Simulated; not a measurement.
C5H8Cl2PTi⁻, that is TiCpCl2(PH3) with one electron more. Total charge -1; triplet. Geometry r2SCAN-D4/def2-SVP, that of the neutral doublet; atoms count from 1.

```xyz
17

Ti    0.2398   -0.2145   -0.9431
C    -0.0189    0.4935    1.3400
C     0.0924    1.6417    0.5100
C     1.3635    1.5980   -0.1229
C     2.0372    0.4172    0.3230
C     1.1799   -0.2595    1.2313
H    -0.8740    0.2436    1.9707
H    -0.6776    2.3958    0.3457
H     1.7405    2.3226   -0.8460
H     3.0227    0.0759    0.0030
H     1.3853   -1.2178    1.7088
Cl    0.9623   -2.2883   -1.5435
Cl   -0.6905    0.7728   -2.7619
P    -1.9850   -1.2576   -0.3753
H    -2.0994   -2.2561    0.6300
H    -2.5534   -1.9809   -1.4526
H    -3.1247   -0.4863   -0.0172
```

The highest occupied level of the charge -1 triplet lies above zero (up to 0.58 eV). By energy differences its removal costs 0.76 eV (vertical, to the charge 0 doublet, at PBE0-D4/def2-TZVP), and other spins of that charge weren't run; self-interaction error and the lack of diffuse functions both raise the level.

Q: Estimate the Mulliken populations from the PBE0/def2-TZVP orbitals of the program.

A: 
```tsv
atom	charge (e)	spin (α − β)	d electrons
Ti1	0.58	1.84	2.86
C2	-0.21	-0.04	–
C3	-0.17	0.01	–
C4	-0.21	0.05	–
C5	-0.22	0.05	–
C6	-0.16	0.00	–
H7	0.09	0.00	–
H8	0.09	0.00	–
H9	0.10	0.00	–
H10	0.10	0.00	–
H11	0.10	0.00	–
Cl12	-0.54	0.01	–
Cl13	-0.54	0.01	–
P14	-0.18	0.02	–
H15	0.05	0.01	–
H16	0.06	0.03	–
H17	0.05	0.01	–
```
Mulliken values and Mayer orders depend strongly on the basis.

Q: Where does the spin sit?

A: Summed by element: Ti 1.84, C 0.07, H 0.05, Cl 0.03, P 0.02, of 2 unpaired in all. Largest on single atoms: Ti1 1.84, C5 0.05, C4 0.05.

Q: And the Mayer bond orders between bonded heavy atoms (over 0.3)?

A: Ti1–Cl12 0.82 (2.28 Å); Ti1–Cl13 0.83 (2.27 Å); Ti1–P14 0.49 (2.52 Å); C2–C3 1.32 (1.42 Å); C2–C6 1.33 (1.42 Å); C3–C4 1.32 (1.42 Å); C4–C5 1.31 (1.43 Å); C5–C6 1.32 (1.42 Å).
